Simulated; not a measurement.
Values are calculated unless marked as measured or tabulated.
These are the eigenvalues of the occupied orbitals of an atom or ion with whole-number occupations (eV). Code: a radial shooting solver on a logarithmic mesh with Libxc functionals. Model: Dirac Kohn-Sham, Wu-Cohen GGA, spin-unpolarised, spherical densities, point nucleus.

1s1/2: -101219.6
2s1/2: -18510.36
2p1/2: -17814.39
2p3/2: -14903.94
3s1/2: -4576.741
3p1/2: -4261.551
3p3/2: -3601.146
3d3/2: -3092.684
3d5/2: -2955.133
4s1/2: -1118.894
4p1/2: -979.5674
4p3/2: -812.4559
4d3/2: -587.9031
4d5/2: -556.8307
4f5/2: -263.2620
4f7/2: -255.6425
5s1/2: -236.6790
5p1/2: -185.5359
5p3/2: -149.6545
5d3/2: -76.0181
5d5/2: -71.0365
6s1/2: -43.5492
6p1/2: -30.4058
6p3/2: -25.3482

Which element is it, and in what charge state? The configuration may be excited. Open shells, if any, fill j = l - 1/2 first.

Answer. Z = 87, francium, charge +2: Fr2+ in [Hg] 6p5. The list shows which subshells hold electrons but not how many an open one holds; the 1s level, -3719.8 hartree, gives Z - s = 86.3 by -(Z - s)^2/2, which with screening and relativity narrows Z to a few neighbours, and the depths of the outer levels then fix element, charge and occupations together.

Cost: the calculation behind this needed 0.23 s (wall time) on one thread (processor not recorded).
